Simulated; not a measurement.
The cluster FeC₄⁺, relaxed as a doublet with UKS PBE-D4/def2-SVP, starting from the GFN2-xTB geometry. Force threshold 0.02 eV/Å.

The charge 1 doublet is spin-contaminated (final ⟨S²⟩ up to 1.04, 0.75 for a pure state). The relaxation made no stability test and no search for a lower SCF solution. No other spin state of charge 1 was run. Another isomer (doublet) lies 0.73 eV lower at PBE0-D4/def2-TZVP; other spin states weren't run for this one.

Start:

```xyz
5

Fe   -1.0142    0.1387    0.8264
C     0.7395   -0.6872   -0.2154
C    -0.4143    1.3998   -0.5524
C     0.2288   -1.3747    0.7028
C     0.4602    0.5233   -0.7614
```

**Question.** Estimate the energy that the relaxation releases and the steps that it takes.

**Answer.** 19.4 kcal/mol, in 7 steps; 19 s on 4 threads of Intel Xeon on a shared host. No frequencies were taken in this run, so the end may be a saddle point.

**Question.** Does the start keep its bonding and symmetry?

**Answer.** By distances, no bond broke or formed. The bond that changes most is Fe1–C5, from 2.20 to 1.91 Å (atoms count from 1). Point group C2v at the start, C2v at the end, both within 0.05 Å.

**Question.** Predict the relaxed structure.

**Answer.** 
```csv
atom,x (Å),y (Å),z (Å)
Fe1,-0.8223,0.1122,0.6685
C2,0.6952,-0.6784,-0.1864
C3,-0.4941,1.5092,-0.5550
C4,0.1981,-1.4686,0.7961
C5,0.4231,0.5257,-0.7231
```
Bond lengths: 4 × C–Fe 1.89 to 1.91 Å; 3 × C–C 1.35 to 1.36 Å.
